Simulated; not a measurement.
Values are calculated unless marked as measured or tabulated.
All-electron atom: No in [Rn] 5f14 7s2 (the NIST ground configuration).

Level of theory: scalar-relativistic Kohn-Sham, LDA (Slater exchange, VWN5 correlation), spin-unpolarised, spherical densities, finite nucleus; Fermi nuclear charge, rms radius 5.9 fm (estimated from 0.836 A^(1/3) + 0.57 fm); hard spherical wall at 2.5 bohr (a radial shooting solver on a logarithmic mesh with Libxc functionals).

Energy parts (Ry):
total: -73033.5370
kinetic: 90299.7561
electron-nucleus: -189298.9843
Hartree: 27079.3831
exchange-correlation: -1113.6919

Orbitals (lengths in bohr, moments of r in powers of bohr):
[
 {"orbital": "1s", "occ.": "2", "eigenvalue (Ry)": "-11009.43", "<r^4>": "1.108e-07"},
 {"orbital": "2s", "occ.": "2", "eigenvalue (Ry)": "-2142.790", "<r^4>": "0.00001435"},
 {"orbital": "2p", "occ.": "6", "eigenvalue (Ry)": "-1706.113", "<r^4>": "0.00001474"},
 {"orbital": "3s", "occ.": "2", "eigenvalue (Ry)": "-555.9278", "<r^4>": "0.0005050"},
 {"orbital": "3p", "occ.": "6", "eigenvalue (Ry)": "-437.4772", "<r^4>": "0.0006595"},
 {"orbital": "3d", "occ.": "10", "eigenvalue (Ry)": "-350.5813", "<r^4>": "0.0005180"},
 {"orbital": "4s", "occ.": "2", "eigenvalue (Ry)": "-147.4757", "<r^4>": "0.009716"},
 {"orbital": "4p", "occ.": "6", "eigenvalue (Ry)": "-108.9610", "<r^4>": "0.01436"},
 {"orbital": "4d", "occ.": "10", "eigenvalue (Ry)": "-75.87341", "<r^4>": "0.01757"},
 {"orbital": "4f", "occ.": "14", "eigenvalue (Ry)": "-42.81139", "<r^4>": "0.01745"},
 {"orbital": "5s", "occ.": "2", "eigenvalue (Ry)": "-32.07652", "<r^4>": "0.1551"},
 {"orbital": "5p", "occ.": "6", "eigenvalue (Ry)": "-19.63466", "<r^4>": "0.2705"},
 {"orbital": "5d", "occ.": "10", "eigenvalue (Ry)": "-8.24592", "<r^4>": "0.5332"},
 {"orbital": "6s", "occ.": "2", "eigenvalue (Ry)": "-2.54302", "<r^4>": "3.402"},
 {"orbital": "6p", "occ.": "6", "eigenvalue (Ry)": "0.35325", "<r^4>": "5.597"},
 {"orbital": "5f", "occ.": "14", "eigenvalue (Ry)": "1.93634", "<r^4>": "2.256"},
 {"orbital": "6d", "occ.": "0", "eigenvalue (Ry)": "3.40015", "<r^4>": "7.951"},
 {"orbital": "7s", "occ.": "2", "eigenvalue (Ry)": "5.48198", "<r^4>": "9.936"},
 {"orbital": "6f", "occ.": "0", "eigenvalue (Ry)": "7.32771", "<r^4>": "9.125"},
 {"orbital": "7p", "occ.": "0", "eigenvalue (Ry)": "8.35334", "<r^4>": "9.819"}
]

The highest occupied level is 7s at 74.586 eV. The configuration is held as typed, so some empty levels lie below it. The density falls to 0.001 e/bohr^3 at r = 2.45 bohr. The pressure on the wall is 5600 GPa. Summed over all electrons, <r^2> = 50.69 bohr^2, which gives a Langevin (diamagnetic) susceptibility term of -40.1 x 10^-6 cm^3/mol.

Time and hardware: the run behind this took 0.13 s (wall time) on one thread (processor not recorded).
